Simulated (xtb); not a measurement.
The multiplicity was assumed; other spin states weren't computed.

Species: Mg6O6 cluster started as a hexagonal prism (charge 0, multiplicity 1).

These are xtb 6.7.1 with GFN2-xTB values and carry that method's errors.

```
xtb start.xyz --ohess tight --gfn 2 --chrg 0 --uhf 0 --iterations 400

# start.xyz
12

Mg     1.786800    -0.003700     0.972100
O      0.938800     1.618800     1.049400
Mg    -0.891100     1.546200     0.971700
O     -1.873600     0.000200     1.051500
Mg    -0.895000    -1.547700     0.969200
O      0.934900    -1.624400     1.047000
O      1.872700     0.001300    -1.050900
Mg     0.893800     1.548100    -0.973000
O     -0.936000     1.624300    -1.046000
Mg    -1.786900     0.002200    -0.967900
O     -0.937200    -1.619900    -1.050400
Mg     0.892700    -1.545300    -0.972600
```

Output:

```
[...]
        14        2.0000           -0.4793366             -13.0434
        15        2.0000           -0.4652583             -12.6603
        16        2.0000           -0.4652535             -12.6602
        17        2.0000           -0.4595523             -12.5051
        18        2.0000           -0.4595470             -12.5049
        19        2.0000           -0.4548982             -12.3784
        20        2.0000           -0.4538962             -12.3511
        21        2.0000           -0.4538944             -12.3511
        22        2.0000           -0.4481759             -12.1955
        23        2.0000           -0.4481702             -12.1953
        24        2.0000           -0.4428557             -12.0507 (HOMO)
        25        0.0000           -0.4204155             -11.4401 (LUMO)
        26                         -0.3255216              -8.8579
        27                         -0.3254876              -8.8570
        28                         -0.2874839              -7.8228
        29                         -0.2515685              -6.8455
        30                         -0.2515128              -6.8440
        31                         -0.0675800              -1.8389
        32                         -0.0217258              -0.5912
        33                         -0.0183802              -0.5002
        34                         -0.0098801              -0.2689
        35                         -0.0098394              -0.2677
       ...                                ...                  ...
        78                          3.2193492              87.6030
      -------------------------------------------------------------
                  HL-Gap            0.0224402 Eh            0.6106 eV
             Fermi-level           -0.4316321 Eh          -11.7453 eV

     #   Z          covCN         q      C6AA      α(0)
     1  12 Mg       5.552     0.516   104.246    23.804
     2   8 O        2.083    -0.516    23.180     6.502
     3  12 Mg       5.553     0.516   104.246    23.804
     4   8 O        2.083    -0.516    23.179     6.502
     5  12 Mg       5.553     0.516   104.245    23.804
     6   8 O        2.083    -0.516    23.180     6.502
     7   8 O        2.083    -0.516    23.180     6.502
     8  12 Mg       5.552     0.516   104.245    23.804
     9   8 O        2.083    -0.516    23.180     6.502
    10  12 Mg       5.552     0.516   104.246    23.804
    11   8 O        2.083    -0.516    23.180     6.502
    12  12 Mg       5.553     0.516   104.246    23.804

 Mol. C6AA /au·bohr⁶  :       7550.535053
 Mol. C8AA /au·bohr⁸  :     478794.935370
 Mol. α(0) /au        :        181.840654

Wiberg/Mayer (AO) data.
largest (>0.10) Wiberg bond orders for each atom

 ---------------------------------------------------------------------------
     #   Z sym  total        # sym  WBO       # sym  WBO       # sym  WBO
 ---------------------------------------------------------------------------
     1  12 Mg   2.167 --     2 O    0.727     6 O    0.727     7 O    0.541
     2   8 O    2.359 --     1 Mg   0.727     3 Mg   0.726     8 Mg   0.542
     3  12 Mg   2.167 --     2 O    0.726     4 O    0.726     9 O    0.542
     4   8 O    2.360 --     5 Mg   0.727     3 Mg   0.726    10 Mg   0.542
     5  12 Mg   2.167 --     4 O    0.727     6 O    0.726    11 O    0.542
     6   8 O    2.359 --     1 Mg   0.727     5 Mg   0.726    12 Mg   0.542
     7   8 O    2.359 --     8 Mg   0.727    12 Mg   0.727     1 Mg   0.541
     8  12 Mg   2.167 --     7 O    0.727     9 O    0.726     2 O    0.542
     9   8 O    2.359 --     8 Mg   0.726    10 Mg   0.726     3 Mg   0.542
    10  12 Mg   2.167 --    11 O    0.727     9 O    0.726     4 O    0.542
    11   8 O    2.359 --    10 Mg   0.727    12 Mg   0.726     5 Mg   0.542
    12  12 Mg   2.167 --     7 O    0.727    11 O    0.726     6 O    0.542
 ---------------------------------------------------------------------------

Topologies differ in total number of bonds
Writing topology from bond orders to xtbtopo.mol

molecular dipole:
                 x           y           z       tot (Debye)
 q only:        0.000      -0.000      -0.000
   full:        0.000       0.000      -0.000       0.001
molecular quadrupole (traceless):
                xx          xy          yy          xz          yz          zz
 q only:        0.074       0.001       0.073       0.006      -0.005      -0.147
  q+dip:        0.518      -0.000       0.518       0.007      -0.006      -1.036
   full:        1.243       0.001       1.240       0.006      -0.004      -2.482

           -------------------------------------------------
          |                Geometry Summary                 |
           -------------------------------------------------

      molecular mass/u    :      241.8267392
   center of mass at/Å    :       -0.0000040       0.0000084       0.0000032
  moments of inertia/u·Å² :        0.6438907E+03   0.6440625E+03   0.8012333E+03
rotational constants/cm⁻¹ :        0.2618089E-01   0.2617391E-01   0.2103961E-01

 * 24 selected distances

     #   Z          #   Z                                           value/Å
     1  12 Mg       2   8 O                                       1.8315641 (min)
     2   8 O        3  12 Mg                                      1.8318462
     3  12 Mg       4   8 O                                       1.8320053
     4   8 O        5  12 Mg                                      1.8318656
     1  12 Mg       6   8 O                                       1.8316920
     5  12 Mg       6   8 O                                       1.8318687
     1  12 Mg       7   8 O                                       2.0241027
     1  12 Mg       8  12 Mg                                      2.6364610 (max)
     2   8 O        8  12 Mg                                      2.0239526
     3  12 Mg       8  12 Mg                                      2.6362872
     7   8 O        8  12 Mg                                      1.8315663
     3  12 Mg       9   8 O                                       2.0228980
     8  12 Mg       9   8 O                                       1.8318290
     3  12 Mg      10  12 Mg                                      2.6361256
     4   8 O       10  12 Mg                                      2.0235313
     5  12 Mg      10  12 Mg                                      2.6362635
     9   8 O       10  12 Mg                                      1.8319368
     5  12 Mg      11   8 O                                       2.0234502
    10  12 Mg      11   8 O                                       1.8318180
     1  12 Mg      12  12 Mg                                      2.6362535
     5  12 Mg      12  12 Mg                                      2.6362903
     6   8 O       12  12 Mg                                      2.0232640
     7   8 O       12  12 Mg                                      1.8317379
    11   8 O       12  12 Mg                                      1.8318664

 * 2 distinct bonds (by element types)

   Z      Z             #   av. dist./Å        max./Å        min./Å
   8 O   12 Mg         18     1.8957108     2.0241027     1.8315641
  12 Mg  12 Mg          6     2.6362802     2.6364610     2.6361256

           -------------------------------------------------
          |               Frequency Printout                |
           -------------------------------------------------
 projected vibrational frequencies (cm⁻¹)
eigval :       -0.00    -0.00    -0.00     0.00     0.00     0.00
eigval :       59.08    59.22   114.14   114.26   135.16   220.54
eigval :      220.65   227.97   248.79   253.34   253.66   263.02
eigval :      263.11   280.83   281.02   289.07   295.46   353.82
eigval :      364.29   413.31   433.73   433.88   437.50   437.63
eigval :      483.27   527.93   528.00   536.03   536.18   566.38
 reduced masses (amu)
   1: 20.86   2: 20.92   3: 20.87   4: 20.91   5: 20.95   6: 20.88   7: 20.75   8: 20.75
   9: 20.43  10: 20.43  11: 20.76  12: 19.81  13: 19.81  14: 21.06  15: 20.76  16: 20.04
  17: 20.04  18: 19.07  19: 19.05  20: 21.04  21: 21.02  22: 19.33  23: 19.08  24: 19.76
  25: 21.85  26: 18.37  27: 20.35  28: 20.35  29: 20.30  30: 20.30  31: 19.48  32: 19.20
  33: 19.20  34: 19.09  35: 19.09  36: 19.55
 IR intensities (km·mol⁻¹)
   1:  0.00   2:  0.01   3:  0.01   4:  0.02   5:  0.01   6:  0.01   7:  0.00   8:  0.00
   9: 27.00  10: 27.97  11:  0.13  12:  0.00  13:  0.00  14:  0.00  15:  0.00  16:  0.00
  17:  0.00  18:  0.13  19:  0.15  20:  6.74  21:  6.69  22:  0.00  23:269.76  24:  3.70
  25:  0.00  26:  0.00  27:  0.00  28:  0.00  29:  8.17  30:  7.67  31:  0.00  32:  0.00
  33:  0.00  34:205.59  35:205.40  36:  0.01
 Raman intensities (Ä⁴*amu⁻¹)
   1:  0.00   2:  0.00   3:  0.00   4:  0.00   5:  0.00   6:  0.00   7:  0.00   8:  0.00
   9:  0.00  10:  0.00  11:  0.00  12:  0.00  13:  0.00  14:  0.00  15:  0.00  16:  0.00
  17:  0.00  18:  0.00  19:  0.00  20:  0.00  21:  0.00  22:  0.00  23:  0.00  24:  0.00
  25:  0.00  26:  0.00  27:  0.00  28:  0.00  29:  0.00  30:  0.00  31:  0.00  32:  0.00
  33:  0.00  34:  0.00  35:  0.00  36:  0.00
 output can be read by thermo (or use thermo option).
 writing <g98.out> molden fake output.
 recommended (thermochemical) frequency scaling factor: 1.0
           -------------------------------------------------
Molecule has the following symmetry elements: (i) (C3) 3*(C2) (S6) 3*(sigma)
It seems to be the D3d point group
          |             Thermodynamic Functions             |
           -------------------------------------------------

d3d symmetry found (for desy threshold:  0.10E+00) used in thermo

          ...................................................
          :                      SETUP                      :
          :.................................................:
          :  # frequencies                          30      :
          :  # imaginary freq.                       0      :
          :  linear?                             false      :
          :  only rotor calc.                    false      :
          :  symmetry                              d3d      :
          :  rotational number                       6      :
          :  scaling factor                  1.0000000      :
          :  rotor cutoff                   50.0000000 cm⁻¹ :
          :  imag. cutoff                  -20.0000000 cm⁻¹ :
          :.................................................:

    mode    ω/cm⁻¹     T·S(HO)/kcal·mol⁻¹    T·S(FR)/kcal·mol⁻¹   T·S(vib)
   ------------------------------------------------------------------------
       1     59.08    -1.33802 ( 66.09%)    -1.00700 ( 33.91%)    -1.22578
       2     59.22    -1.33658 ( 66.31%)    -1.00628 ( 33.69%)    -1.22530
       3    114.14    -0.95324 ( 96.45%)    -0.81196 (  3.55%)    -0.94822
       4    114.26    -0.95268 ( 96.46%)    -0.81167 (  3.54%)    -0.94769
       5    135.16    -0.85608 ( 98.16%)    -0.76191 (  1.84%)    -0.85434
       6    220.54    -0.58278 ( 99.74%)    -0.61688 (  0.26%)    -0.58287
       7    220.65    -0.58251 ( 99.74%)    -0.61673 (  0.26%)    -0.58260
       8    227.97    -0.56496 ( 99.77%)    -0.60707 (  0.23%)    -0.56506
       9    248.79    -0.51852 ( 99.84%)    -0.58117 (  0.16%)    -0.51862
      10    253.34    -0.50901 ( 99.85%)    -0.57581 (  0.15%)    -0.50911
      11    253.66    -0.50834 ( 99.85%)    -0.57543 (  0.15%)    -0.50844
      12    263.02    -0.48946 ( 99.87%)    -0.56470 (  0.13%)    -0.48955
      13    263.11    -0.48927 ( 99.87%)    -0.56459 (  0.13%)    -0.48937
      14    280.83    -0.45576 ( 99.90%)    -0.54529 (  0.10%)    -0.45585
      15    281.02    -0.45541 ( 99.90%)    -0.54509 (  0.10%)    -0.45550
      16    289.07    -0.44109 ( 99.91%)    -0.53673 (  0.09%)    -0.44118
      17    295.46    -0.43007 ( 99.92%)    -0.53024 (  0.08%)    -0.43015
   ------------------------------------------------------------------------

   temp. (K)  partition function   enthalpy   heat capacity  entropy
                                   cal/mol     cal/K/mol   cal/K/mol   J/K/mol
 298.15  VIB  0.545E+05             8005.299     47.184     47.739
         ROT  0.232E+06              888.752      2.981     27.533
         INT  0.127E+11             8894.051     50.165     75.273
         TR   0.364E+28             1481.254      4.968     42.331
         TOT                       10375.3051    55.1331   117.6036   492.0533

       T/K    H(0)-H(T)+PV         H(T)/Eh          T*S/Eh         G(T)/Eh
   ------------------------------------------------------------------------
    298.15    0.165341E-01    0.384758E-01    0.558772E-01   -0.174014E-01
   ------------------------------------------------------------------------

         :::::::::::::::::::::::::::::::::::::::::::::::::::::
         ::                  THERMODYNAMIC                  ::
         :::::::::::::::::::::::::::::::::::::::::::::::::::::
         :: total free energy         -28.137877740230 Eh   ::
         ::.................................................::
         :: total energy              -28.120476292394 Eh   ::
         :: zero point energy           0.021941694956 Eh   ::
         :: G(RRHO) w/o ZPVE           -0.039343142792 Eh   ::
         :: G(RRHO) contrib.           -0.017401447836 Eh   ::
         :::::::::::::::::::::::::::::::::::::::::::::::::::::

optimized geometry written to: xtbopt.xyz

           -------------------------------------------------
          | TOTAL ENERGY              -28.120476292394 Eh   |
          | TOTAL ENTHALPY            -28.082000496277 Eh   |
          | TOTAL FREE ENERGY         -28.137877740230 Eh   |
          | GRADIENT NORM               0.000129857930 Eh/α |
          | HOMO-LUMO GAP               0.610629349897 eV   |
           -------------------------------------------------

------------------------------------------------------------------------
```

Cost: roughly 4 core-seconds.
